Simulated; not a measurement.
`C[SiH2][SiH](C)F` + `BO` → `C[SiH2][SiH](O)F` + `BC`  (redistribution)

Gas-phase electronic energies from the program, PBE0-D4/def2-TZVP geometries. CBS: MP2 limit from def2 TZ/QZ plus the TZ coupled-cluster correction, frozen cores. This one scheme is used for every species. Functionals use def2-TZVPP. B3LYP here is the variant with VWN-RPA as its local correlation; programs differ in this. HSE06 is defined as in plane-wave codes. One conformer a species, not always the lowest.

`C[SiH2][SiH](C)F`:

```xyz
14

C    -1.290    1.314   -1.781
Si   -0.291   -0.142   -1.147
Si    0.362    0.147    1.088
C     1.254   -1.327    1.792
F    -0.962    0.415    1.971
H    -2.192    1.451   -1.180
H    -0.706    2.235   -1.731
H    -1.591    1.157   -2.819
H     0.947   -0.318   -1.962
H    -1.078   -1.404   -1.266
H     1.212    1.364    1.230
H     1.510   -1.161    2.842
H     0.644   -2.230    1.723
H     2.182   -1.501    1.240
```

`BO`:

```xyz
5

B    -0.232   -0.351   -0.015
O     0.130    0.903   -0.349
H    -1.186   -0.805   -0.576
H     0.387   -0.968    0.810
H     0.901    1.220    0.129
```

`C[SiH2][SiH](O)F`:

Cartesian coordinates in Å:
```
C 1.186 -0.137 1.497
Si 0.563 -0.960 -0.067
Si -0.867 0.470 -1.245
O -2.012 0.964 -0.180
F -0.038 1.742 -1.771
H 1.755 0.763 1.257
H 1.834 -0.812 2.060
H 0.348 0.150 2.135
H -0.193 -2.205 0.249
H 1.694 -1.336 -0.962
H -1.507 -0.097 -2.464
H -2.765 1.458 -0.509
```

`BC`:

Z-matrix (Å, degrees):
```
C
B 1 1.548
H 1 1.091 2 115.2
H 1 1.105 2 103.3 3 -114.8
H 1 1.091 2 115.2 3 130.4
H 2 1.199 1 120.9 3 -157.0
H 2 1.199 1 120.9 3 26.7
```

```
         level  ΔE (kJ/mol)  difference from CCSD(T)/CBS
        PBE-D4         44.5                          9.0
     r2SCAN-D4         37.2                          1.7
    r2SCAN0-D4         35.4                         -0.1
      HSE06-D4         40.7                          5.2
  CAM-B3LYP-D4         35.7                          0.2
          BLYP         39.0                          3.5
         B3LYP         36.0                          0.5
         HSE06         39.8                          4.3
 CCSD/def2-SVP         60.8                         25.3
MP2/def2-TZVPP         36.5                          1.0
   CCSD(T)/CBS         35.5                            0
```

Largest T1 diagnostic among the species: 0.014.

In def2-TZVPP, CCSD(T) changes the Hartree–Fock value by +13.0 kJ/mol (the triples alone add +2.7 kJ/mol) and MP2 changes it by +11.8 kJ/mol. From PBE to PBE0 (25 % exact exchange), in def2-TZVPP and without D4, ΔE moves by −4.1 kJ/mol.

CCSD(T)/CBS has its own doubt, a few kJ/mol and more with outer-core shells, so smaller differences from it don't rank the levels.

Wall times of runs on species here (5 to 14 atoms): HSE06-D4/def2-TZVPP single point, 0.86 s on 2 threads; PBE0-D4/def2-TZVPP single point (4 runs), 0.65 to 6 s each on 2 to 4 threads; CCSD(T)/def2-SVP single point (4 runs), 0.3 to 11 s each on 2 to 4 threads; r2SCAN0-D4/def2-TZVPP single point (4 runs), 1.3 to 9.5 s each on 2 to 4 threads; PBE0-D4/def2-TZVP relaxation (4 runs), 3.9 to 51 s each on 2 to 4 threads; CCSD(T)/def2-TZVPP single point (4 runs), 2.5 s to 6.1 min each on 2 to 4 threads. They ran on AMD EPYC 9R45 or Arm Neoverse N1 (where recorded). Some hosts were shared, so the times are rough. The program was a development build.
